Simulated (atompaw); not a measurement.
## antimony (Sb): PAW (atompaw) pseudisation with PBEsol, scalar-relativistic reference atom.

atompaw 4.2.0.5 was run on this input:

```
Sb 51
GGA-PBESOL scalarrelativistic loggrid 1500 logderivrange -13 5 451
5 5 4 0 0 0
5 1 3
0 0 0
c
c
c
v
v
c
c
v
v
c
v
2
1.40 1.30 1.35 1.40
n
n
y
0.75
n
custom polynom2 7 10 vanderbiltortho sinc
bessel
1.15
1.40
1.05
1.40
1.40
1.40
PWSCFOUT
UPFDX 0.0125d0 UPFXMIN -7.d0 UPFZMESH 51.d0
END
```

Command:

```bash
atompaw < Sb.input > Sb.log
```

Output (summary file):

```
Completed calculations for Sb (AE)

 Exchange-correlation type: GGA, Perdew-Burke-Ernzerhof modified (PBEsol)

 Radial integration grid is logarithmic
 r0 =   1.7079462E-04 h =   8.7105254E-03   n =      1500 rmax =   8.0000000E+01

 Scalar relativistic calculation

 AEatom converged in  31 iterations
   nz     =  51.00
   delta  =       1.138352783148E-15

 All Electron Orbital energies:
  n  l      occupancy      energy
  1  0      2.0000000E+00 -2.2262853E+03
  2  0      2.0000000E+00 -3.3879369E+02
  3  0      2.0000000E+00 -6.6402792E+01
  4  0      2.0000000E+00 -1.0923289E+01
  5  0      2.0000000E+00 -9.4639301E-01
  2  1      6.0000000E+00 -3.0420032E+02
  3  1      6.0000000E+00 -5.5128140E+01
  4  1      6.0000000E+00 -7.4696104E+00
  5  1      3.0000000E+00 -3.5605914E-01
  3  2      1.0000000E+01 -3.7912157E+01
  4  2      1.0000000E+01 -2.4585296E+00

 Total energy
   Total                    :   -12957.25653790756587

 ---
 Completed calculations for Sb (SC)

 Exchange-correlation type: GGA, Perdew-Burke-Ernzerhof modified (PBEsol)

 Radial integration grid is logarithmic
 r0 =   1.7079462E-04 h =   8.7105254E-03   n =      1500 rmax =   8.0000000E+01

 Scalar relativistic calculation

 SCatom converged in   2 iterations
   nz     =  51.00
   delta  =       4.309886117853E-17

 Valence Electron Orbital energies:
  n  l      occupancy      energy
   4  0      2.0000000E+00 -1.0923289E+01
   5  0      2.0000000E+00 -9.4639301E-01
   4  1      6.0000000E+00 -7.4696104E+00
   5  1      3.0000000E+00 -3.5605914E-01
   4  2      1.0000000E+01 -2.4585295E+00

 Total energy
   Total                    :   -12957.25653788576528
   Valence                  :     -767.36858010499111

 PAW parameters:
       lmax =            2
         rc =    1.4052615655432210
        irc =         1036
   rc_shape =    1.3106595429868755
    rc_vloc =    1.3571366042975688
    rc_core =    1.4052615655432210
   Vloc: truncated form - Vps(r)=A.sin(qr)/r for r<rc
   Projector type: improved polynomial pseudization + Vanderbilt ortho.
   Sinc^2 compensation charge shape zeroed at   1.3107E+00

 Number of basis functions     6
 No.   n  nodes  l      Energy         Cp coeff         Occ
  1    4    3    0   -0.1092329E+02 -0.1161625E+00  0.2000000E+01
  2    5    4    0   -0.9463930E+00  0.4716771E+01  0.2000000E+01
  3    4    2    1   -0.7469610E+01 -0.2045958E+00  0.6000000E+01
  4    5    3    1   -0.3560591E+00  0.1118762E+02  0.3000000E+01
  5    4    1    2   -0.2458530E+01 -0.4328120E+02  0.1000000E+02
  6  999    2    2    0.7500000E+00 -0.1324148E+02  0.0000000E+00

 Eigenvalues of overlap operator (in the basis of projectors):
    1        6.77440788E-01
    2        9.58746843E-01
    3        1.61952701E+00
    4        1.72194266E+01
    5        1.32623996E+03
    6        2.30425553E+03

 Orbital leakage outside PAW augmentation regions
   orb  is_core?  %out_of_sphere
   1 0    T           0.00
   2 0    T           0.00
   3 0    T           0.00
   4 0    F           2.43
   5 0    F          88.52
   2 1    T           0.00
   3 1    T           0.00
   4 1    F           4.99
   5 1    F          95.21
   3 2    T           0.00
   4 2    F          16.94

 Summary of PAW energies
   Total valence energy     :   -767.37082477320064
   Smooth energy            :    189.41886441547135
   One center               :   -956.78968918867201
   Smooth kinetic           :     81.38558903662795
   Vloc energy              :     47.04254780378191
   Smooth exch-corr         :    -21.73293392407563
   One-center xc            :   -312.77288630556825
```

The run took about 2.9 s on one core of a shared server CPU.
